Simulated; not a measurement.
The numbers below are computed, except where a source is named.
Os47+, configuration [Ar] 3d10 4p1 (not the ground configuration). Level of theory: scalar-relativistic Kohn-Sham, r2SCAN, spin-polarised, spherical densities, finite nucleus; open shells are filled with parallel spins first (spin-orbit coupling, left out, can overturn this in heavy ions); meta-GGA in the generalised Kohn-Sham scheme; Fermi nuclear charge, rms radius 5.4126 fm (a radial shooting solver on a logarithmic mesh with Libxc functionals).

Local quantities along the radius. ELF = 1/(1 + alpha^2) is the electron localisation function; alpha = (tau - tau_W)/tau_unif compares the Pauli kinetic energy density with that of the uniform gas (summed over spins). tau is taken from the large components.

```
   r/bohr * ELF (the largest magnitude, 1, reaches the edge; | marks zero)
0.0006627 |                                                      *
0.0008425 |                                                      *
 0.001071 |                                                      *
 0.001351 |                                                      *
 0.001717 |                                                      *
 0.002183 |                                                      *
 0.002775 |                                                      *
 0.003528 |                                                      *
 0.004449 |                                                      *
 0.005656 |                                                      *
  0.00719 |                                                     *
  0.00914 |                                                     *
  0.01162 |                                                  *
  0.01477 |                                          *
  0.01863 |                            *
  0.02368 |                  *
   0.0301 |                   *
  0.03827 |                              *
  0.04865 |                                       *
  0.06135 |                                       *
  0.07799 |                           *
  0.09915 |                  *
    0.126 |                          *
   0.1602 |                                       *
   0.2021 |                                          *
   0.2569 |                                *
   0.3266 |          *
   0.4151 |        *
   0.5278 |            *
   0.6656 |   *
   0.8461 *
    1.076 *
```

On this mesh the ELF has minima near r = 0.027, 0.099, 0.37 bohr, which separate the shells, and maxima near 0.054 (0.75), 0.20 (0.78), 0.53 (0.24).

The calculation behind this took 0.18 s (wall time) on one thread of Intel Xeon Platinum 8259CL. The host was shared with other jobs, which can slow a run.
